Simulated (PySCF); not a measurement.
Input for PySCF:
```python
from pyscf import gto, scf

mol = gto.Mole()
mol.atom = '''
    C    -3.81786694    0.29819405   -0.08883045
    C    -2.54182928   -0.42095989    0.27154081
    C    -1.27228489    0.29834115   -0.13294734
    C     0.00519143   -0.44727359    0.23362905
    C     1.26530876    0.30269556   -0.18099839
    C     2.55155430   -0.41691105    0.16611300
    C     3.81077492    0.31282717   -0.23033059
    H    -4.68570559   -0.27018872    0.23326772
    H    -3.89216475    0.46424564   -1.16552759
    H    -3.86129991    1.28853652    0.36893855
    H    -2.53220905   -0.61535831    1.35411852
    H    -2.55900659   -1.42762342   -0.17119513
    H    -1.29036080    0.48301512   -1.21384673
    H    -1.25900435    1.29389970    0.32695949
    H    -0.00223394   -1.43463050   -0.23837709
    H     0.02612445   -0.62368399    1.31351783
    H     1.26971730    1.29554927    0.28483076
    H     1.23825699    0.49361278   -1.26064941
    H     2.55579297   -1.41654175   -0.29277510
    H     2.59226223   -0.69157499    1.56870509
    H     3.84049942    0.50355400   -1.30501977
    H     4.69186285   -0.26029757    0.04382668
    H     3.87177308    1.29262181    0.24784481
'''
mol.basis = 'sto-3g'
mol.charge = 1
mol.spin = 1
mol.verbose = 4
mol.build()

mf = scf.UHF(mol)
mf.kernel()
```

Q: What does this run give for the Mulliken (on the basis functions themselves) charges in atom order, total energy, number of basis functions, HOMO energy?

A: 
The Mulliken (on the basis functions themselves) charges in atom order comes out as C1 -0.17, C2 -0.08, C3 -0.07, C4 -0.07, C5 -0.08, C6 -0.03, C7 -0.17, H8 0.12, H9 0.09, H10 0.09, H11 0.10, H12 0.10, H13 0.12, H14 0.12, H15 0.13, H16 0.13, H17 0.12, H18 0.12, H19 0.09, H20 0.06, H21 0.09, H22 0.12, H23 0.09 and the total energy comes out as -270.7830 Eh. The number of basis functions comes out as 51 and the HOMO energy comes out as -15.40 eV.

The system is the heptane radical cation with the C6–H20 bond deliberately stretched to 1.3 times its length, so these aren't values for a relaxed structure. They belong to the state on which the SCF converged, which isn't shown to be the lowest.
